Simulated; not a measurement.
Trial structure: [H5O4Si]+ (intended: SMILES O[Si](O)(O)[OH2+]), flat 2D drawing taken as the geometry.

```xyz
10

O      0.8279     1.5657     0.0000
Si    -0.2363     0.3079     0.0000
O     -1.3004    -0.9499     0.0000
O     -1.4941     1.3721     0.0000
O      1.0215    -0.7562     0.0000
H      1.7694     1.3958     0.0000
H     -0.9780    -1.8471     0.0000
H     -2.3931     1.0490     0.0000
H      0.8495    -1.7090     0.0000
H      1.9337    -0.4284     0.0000
```
Charge +1, spin multiplicity 1.

The numbers are results of PBE0/def2-TZVP, restricted, not measurements.

After 40 energy evaluations the energy has fallen by 50.7 kcal/mol and it ends as a complex of H3O3Si + H2O (closest contact O5···H6 1.4 Å, total charge +1), SMILES O.O[Si](O)=[OH+]. Against the intended bonding: No longer counted as bonds: Si2–O5 (1.65 → 3.75 Å). The end point (Cs): minimum of the loosely bound pieces.

Final geometry:
```xyz
10

O      0.4277     0.6484     0.1426
Si    -1.1084     0.6241     0.0225
O     -2.0301    -0.6232    -0.2588
O     -1.8456     1.9979     0.2010
O      2.2544    -1.0250    -0.0048
H      1.1881    -0.0491     0.0812
H     -1.7355    -1.5301    -0.3908
H     -2.8009     2.1110     0.1486
H      2.7680    -1.2062     0.7900
H      2.8823    -0.9478    -0.7315
```

Another start of this set ends 26.5 kcal/mol lower at this level (the intended structure, SMILES O[Si](O)(O)[OH2+]; C1). The run left the plane of its flat start without a push: numerical noise or an electronic solution of lower symmetry broke it. Which piece holds the charge is not read from the run. Distances between the pieces and their soft modes are only loosely converged. Bonds are judged by distance (1.2 times the sum of covalent radii, 1.32 for bridging hydrogen, 1.5 where pieces are held stiffly; atoms across a flat four-ring of two O, N, S or halogen bridges, and doubly bridged s-block atoms, are not joined).
